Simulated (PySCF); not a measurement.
silylmethoxysilane (CH8OSi2), SMILES [SiH3]CO[SiH3]. Atoms are numbered in the order given.

```xyz
12

Si     1.6540     0.9565    -0.5810
C      0.7486    -0.6981    -0.3002
O     -0.6581    -0.5179    -0.4274
Si    -1.7171    -0.3983     0.8564
H      3.1278     0.7556    -0.4408
H      1.3504     1.4697    -1.9460
H      1.1929     1.9507     0.4298
H      1.0765    -1.4327    -1.0572
H      1.0281    -1.1281     0.6826
H     -1.4357     0.8103     1.6892
H     -3.0780    -0.3060     0.2707
H     -1.6063    -1.6018     1.7368
```
Charge 0, spin multiplicity 1.

The structure is a stationary point at B3LYP-D3(BJ)/def2-SVP. Other conformers were not sampled.

All values below come from M06-2X/def2-TZVP (PySCF).

ESP charges are fitted to the potential on shells at 1.4 to 2.0 van der Waals radii. Atomic charges (e):

| atom | meta-Löwdin | ESP fit | IAO | Mulliken | Löwdin |
|---|---|---|---|---|---|
| Si1 | 0.50 | 0.25 | 0.64 | 0.22 | 0.27 |
| C2 | -0.22 | -0.19 | -0.32 | -0.28 | -0.48 |
| O3 | -0.64 | -0.30 | -0.67 | -0.39 | 0.03 |
| Si4 | 0.77 | 0.33 | 0.91 | 0.33 | 0.17 |
| H5 | -0.10 | -0.07 | -0.13 | -0.03 | -0.04 |
| H6 | -0.09 | -0.05 | -0.12 | -0.02 | -0.03 |
| H7 | -0.09 | -0.05 | -0.13 | -0.02 | -0.03 |
| H8 | 0.12 | 0.13 | 0.15 | 0.15 | 0.13 |
| H9 | 0.10 | 0.11 | 0.12 | 0.14 | 0.12 |
| H10 | -0.12 | -0.06 | -0.16 | -0.03 | -0.05 |
| H11 | -0.10 | -0.05 | -0.13 | -0.03 | -0.04 |
| H12 | -0.12 | -0.07 | -0.16 | -0.04 | -0.05 |

Computed Mayer and Wiberg (Löwdin basis) orders of the bonds:
```
bond     Mayer  Wiberg
-------  -----  ------
Si1–C2    0.96    1.17
C2–O3     0.88    1.48
O3–Si4    1.11    1.55
Si1–H5    0.96    0.96
Si1–H6    0.97    0.96
Si1–H7    0.96    0.96
C2–H8     0.95    0.88
C2–H9     0.95    0.88
Si4–H10   0.95    0.97
Si4–H11   0.97    0.97
Si4–H12   0.96    0.97
```
